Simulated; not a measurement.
Cost and result up the ladder for cis-Fe(SiCl3)2(CO)4 (FeSi2C4Cl6O4) (17 atoms). Total charge 0; singlet. Geometry: PBE-D4/def2-SVP.

```csv
atom,x (Å),y (Å),z (Å)
C1,0.028,-2.175,0.753
C2,2.098,-0.918,-0.258
C3,0.640,0.227,1.694
C4,-0.195,-0.868,-1.592
Cl5,0.513,2.073,-2.627
Cl6,-0.246,3.151,0.442
Cl7,2.826,2.167,-0.253
Cl8,-3.065,-1.815,0.154
Cl9,-2.477,0.739,2.188
Cl10,-2.734,1.215,-1.107
Fe11,0.369,-0.534,0.085
O12,-0.123,-3.231,1.191
O13,3.186,-1.229,-0.477
O14,0.847,0.679,2.734
O15,-0.534,-1.126,-2.664
Si16,0.818,1.701,-0.604
Si17,-1.950,-0.056,0.341
```

The program on 2 threads of AMD EPYC 7R13 on a shared host and a share (18 GiB) of an NVIDIA H100 80GB HBM3. Times are rough, and most runs start from the orbitals of an earlier one. PBE0-D4/def2-TZVP serves as the yardstick here, not as an exact answer. Differences are given only for rows in sets of like size (and for xTB, whose basis is part of the method), since another set adds its own error. Binding counts from free atoms at the same level (C triplet, Cl doublet, Fe quintet, O triplet, Si triplet; other spins of the atoms weren't run), without zero-point energy or a counterpoise term.

Correlated methods freeze 53 core orbitals; core or outer-core shells of Fe are correlated, in sets that lack core-valence functions. The rows differ in basis, and correlated rows in double-zeta sets carry the largest basis error. Single mean-field runs in def2-TZVP are fitted with def2-universal-jkfit. No other spin state of charge 0 was run. Another isomer (singlet) lies 0.05 eV lower at PBE0-D4/def2-TZVP; other spin states weren't run for this one.

Correlated methods converge slowly with the basis, most of all in double-zeta sets.

| level | functions | wall time |
| --- | --- | --- |
| PBE-D4/def2-SVP | 287 | 2.2 s |
| HF/def2-TZVP | 589 | 2.6 s |
| PBE0-D4/def2-TZVP | 589 | 3.2 s |
| PBE0-D4/def2-SVP | 287 | 3.5 s |
| PBE-D4/def2-TZVP (with forces) | 589 | 3.5 s |
| r2SCAN-D4/def2-TZVP | 589 | 3.7 s |
| MP2/def2-TZVP | 589 | 6.5 s |
| CCSD(T)/def2-SVP | 287 | 25 s |

(1) Estimate what each level gives for the binding energy per atom (eV).

## Answers

(1) 
```csv
level,binding energy per atom (eV),difference from PBE0-D4/def2-TZVP (eV),remarks
PBE-D4/def2-SVP,5.04,–,–
HF/def2-TZVP,2.61,-2.02,–
PBE0-D4/def2-TZVP,4.63,0.00,–
PBE0-D4/def2-SVP,4.67,–,–
PBE-D4/def2-TZVP (with forces),4.96,0.33,–
r2SCAN-D4/def2-TZVP,4.75,0.11,–
MP2/def2-TZVP,4.85,0.22,test for broken spin undecided
CCSD(T)/def2-SVP,4.32,–,test for broken spin undecided
```
